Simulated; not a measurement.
Strength of the C–In bond: In(CH3)Cl → CH3 + InCl

Species: In(CH3)Cl, doublet; CH3 (methyl radical) `[CH3]`, doublet; InCl, singlet. 

Shapes, held fixed at every level: PBE0-D4/def2-TZVP. Programs: an electronic-structure code. The zero-point and thermal change to 298 K, harmonic and unscaled (PBE0-D4/def2-TZVP), is -9.5 kJ/mol.

Task: Estimate ΔH(298 K) of this reaction.

Result: The highest level, CCSD(T)/def2-TZVPP, gives ΔH(298 K) = +55.4 kJ/mol; the levels span +3.5 to +105.6. A fragment pairs its electrons up again, so this isn't a typical strength of such a bond. The column of differences is taken from that level and isn't an error. No measured value is set beside it here. Open shells run unrestricted unless RO is named. For atoms past krypton def2 sets carry core potentials with scalar relativity. Correlated rows may include outer-core shells of In, which these sets cover unevenly. Core time is wall time times threads, on shared x86 and Arm servers, and rough.

```csv
level,kind,ΔH(298 K) (kJ/mol),less CCSD(T)/def2-TZVPP,core time (sum over the molecules)
HF/def2-SVP,Hartree–Fock,+3.5,-51.9,–
SPW92/def2-TZVPP,LDA,+105.6,+50.2,6.1 s
r2SCAN-D4/def2-TZVPP,meta-GGA,+57.7,+2.3,25 s
wB97M-V/def2-TZVPP,range-separated hybrid,+61.7,+6.3,44 s
wB97X-V/def2-TZVPP,range-separated hybrid,+63.2,+7.8,35 s
CCSD(T)/def2-SVP,coupled cluster or CI,+49.3,-6.1,18 s
CCSD/def2-TZVPP,coupled cluster or CI,+47.5,-7.9,–
CCSD(T)/def2-TZVPP,coupled cluster or CI,+55.4,0.0,6.3 min
```

Cost: 21 timed runs behind this (inputs of 2 to 6 atoms) needed 0.25 s to 3.1 min of wall time each (median 2.4 s), on 2 threads of AMD EPYC 7R13 (where recorded). For example: CCSD(T)/def2-SVP single point (3 runs), 0.4 to 7.5 s each; PBE0-D4/def2-TZVP vibrational analysis (3 runs), 3.1 s to 1.7 min each. Each time covers all that its run computed. Some hosts were shared, and the program was a development build.
